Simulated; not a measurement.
Reactions of `C[O][Al]([OH])[O][SiH3]`.

Computed with an electronic-structure code on PBE0-D4/def2-TZVP structures; ΔE is electronic, products minus reactants. CCSD(T)/CBS is the MP2 limit (def2-TZVPP, def2-QZVPP) plus CCSD(T) − MP2 in def2-TZVPP, frozen cores. This one scheme is used for every species, atoms too. Functionals use def2-TZVPP. B3LYP here is the variant with VWN-RPA as its local correlation; programs differ in this. Open shells (•) are unrestricted, without spin–orbit coupling. Spin–orbit coupling would lower the free atoms: a little for Al, C, O, Si. def2 core potentials past Kr. For Hf outer-core shells are correlated without core-valence functions, so the limit isn't a true one: a few kJ/mol of doubt a bond, and 10 to 20 or more in all where bonds break to atoms. One conformer a species, not always the lowest.

```tsv
reaction	CCSD(T)/CBS(def2) (kcal/mol)
`C[O][Al]([OH])[O][SiH3]` + `CNC` → `C[O][Al]([O][SiH3])[N](C)C` + H₂O	11.0
`C[O][Al]([OH])[O][SiH3]` + SiH₄ → `C[O][Al]([OH])[SiH3]` + `O[SiH3]`	35.6
`C[O][Al]([OH])[O][SiH3]` + `O[SiH3]` → `[OH][Al]([O][SiH3])[O][SiH3]` + CH₃OH	?
`C[O][Al]([OH])[O][SiH3]` + H–F → `[OH][Al]([F])[O][SiH3]` + CH₃OH	-11.5
`C[O][Al]([OH])[O][SiH3]` + `BC` → `C[O][Al]([CH3])[OH]` + `BO[SiH3]`	4.5
`C[O][Al]([OH])[O][SiH3]` + H₂O → `C[O][Al]([OH])[OH]` + `O[SiH3]`	?
`C[O][Al]([OH])[O][SiH3]` + `CNCF` → `CN([SiH3])CF` + `C[O][Al]([OH])[OH]`	16.1
`C[O][Al]([OH])[O][SiH3]` → Al• + C• + 7 H• + 3 O• + Si•	?
`C[O][Al]([OH])[O][SiH3]` + `[BH2][AlH][OH]` → `[BH2][AlH][O][SiH3]` + `C[O][Al]([OH])[OH]`	0.2
`C[O][Al]([OH])[O][SiH3]` + `C[O][Hf]([NH2])([OH])[OH]` → `C[O][Hf]([NH2])([OH])[O][SiH3]` + `C[O][Al]([OH])[OH]`	-2.6
```

**Question.** Fill in the missing values. (Estimate.)

**Answer.** Computed: `C[O][Al]([OH])[O][SiH3]` + `O[SiH3]` → `[OH][Al]([O][SiH3])[O][SiH3]` + CH₃OH: -6.7 kcal/mol; `C[O][Al]([OH])[O][SiH3]` + H₂O → `C[O][Al]([OH])[OH]` + `O[SiH3]`: +6.3 kcal/mol; `C[O][Al]([OH])[O][SiH3]` → Al• + C• + 7 H• + 3 O• + Si•: +1188.2 kcal/mol.

Largest T1 diagnostic: 0.018, for Al•.

Wall-clock times of runs on species here (2 to 20 atoms): PBE0-D4/def2-TZVPP single point (21 runs), 0.15 to 3.6 s each on 2 to 8 threads, plus one NVIDIA H100 GPU for 4 of the runs; PBE0-D4/def2-TZVP vibrational analysis (19 runs), 0.8 s to 2.8 min each on 2 to 8 threads, plus one NVIDIA H100 GPU for 3 of the runs. They ran on various AMD EPYC and Arm Neoverse processors (where recorded). Some hosts and some GPUs were shared with other jobs. The program was a development build.
